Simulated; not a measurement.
OY, quartet, geometry from GFN2-xTB of the parent state (such geometries of metal compounds can be far from the true shape) (another spin typed on purpose, not shown lowest) (core potentials on Y).

Input for the program:
Input:
```yaml
crystal:
  periodic: [false, false, false]
  atoms:
    - {symbol: Y, position_ang: [-0.00000000, -0.00000000, -0.32092405]}
    - {symbol: O, position_ang: [0.00000000, 0.00000000, 1.56450476]}
basis:
  gaussian:
    orbitals: def2-SV_P_.json
hamiltonian:
  xc: hf
magnetization: {spin_polarized: true, initial_magnetization: 3}
```
The basis file holds def2-SV(P) in the JSON format of the Basis Set Exchange.

Question: Predict the number of basis functions from the program with HF/def2-SV(P).

Answer: 38

Question: Predict the total energy from HF/def2-SV(P).

Answer: -112.591587 Ha

Question: Give the <S^2> at the level HF/def2-SV(P).

Answer: 3.756
